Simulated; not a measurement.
The same path of C2H8OSi + H2 (14 atoms, charge 0, multiplicity 1) was run 3 times with different band settings. Lost on the way: Si1–C2, H7–H8. Made: Si1–H8, C2–H7.

Method: UKS B3LYP-D4/6-31G* in the program.

Relaxed end points:

```xyz
14
Properties=species:S:1:pos:R:3
Si -1.199 0.214 0.494
C 0.058 -0.783 -0.478
C 0.708 0.023 -1.616
H -2.283 0.702 -0.415
H -0.551 1.428 1.080
O -1.812 -0.782 1.687
H 2.622 0.782 1.740
H 1.903 0.930 1.626
H 0.825 -1.149 0.216
H -0.440 -1.675 -0.879
H 1.234 0.906 -1.233
H 1.438 -0.580 -2.167
H -0.039 0.374 -2.338
H -2.465 -0.389 2.283
```

```xyz
14
Properties=species:S:1:pos:R:3
Si -1.292 1.440 1.226
C 0.722 -1.454 -0.708
C 1.212 -0.197 -1.430
H -1.858 0.983 -0.076
H -2.358 2.217 1.922
O -0.736 0.171 2.156
H 0.414 -1.224 0.318
H -0.122 2.316 0.988
H 1.509 -2.216 -0.658
H -0.136 -1.900 -1.226
H 2.066 0.253 -0.910
H 1.528 -0.420 -2.457
H 0.423 0.563 -1.487
H -1.373 -0.532 2.342
```

Common settings: movable images 5; climbing image yes; optimiser quadratic models (default); start path through a guess of the saddle point; force threshold 0.05 eV/Å; iteration limit 60; end points relaxed.

| run | spring |
| --- | --- |
| 1 | 5.0 eV/Å² |
| 2 | 0.5 eV/Å² |
| 3 | 0.1 eV/Å² |

(1) What does each run give, and how far can it be trusted?

## Answers

(1) Run 1: converged after 18 iterations, highest image 3.034 eV above the first end. Neighbouring images differ by up to 3.2 eV, so the band resolves the path poorly. A vibrational analysis at the climbing image gives one clearly imaginary mode, 1624i cm⁻¹: a first-order saddle point.
Run 2: converged after 26 iterations, highest image 3.029 eV above the first end. Neighbouring images differ by up to 3.2 eV, so the band resolves the path poorly. The order of the stationary point at the top wasn't checked.
Run 3: converged after 38 iterations, highest image 3.034 eV above the first end. Neighbouring images differ by up to 3.2 eV, so the band resolves the path poorly. Another band between the same ends (5 images) ends at a top of the same energy, where a vibrational analysis finds 1 clearly imaginary mode.
The orbitals stay closed-shell, which can raise the energy where a bond breaks towards radicals; this wasn't checked here.

Wall times: B3LYP-D4/6-31G* relaxation (2 runs, 14 atoms), 27 to 32 s each; B3LYP-D4/6-31G* vibrational analysis, 72 s; B3LYP-D4/6-31G* path search (3 runs, 14 atoms), 1.9 to 3.8 min each. They ran on 2 threads of AMD EPYC 9B45 (Zen 5). Launch command: `dft run input.yaml --threads 2 --pin off --max-ram 3072MiB --backend cpu --events-out ev --progress --plain --runs-dir out`. Each time covers all that its run computed. The hosts were shared, and the program was a development build.
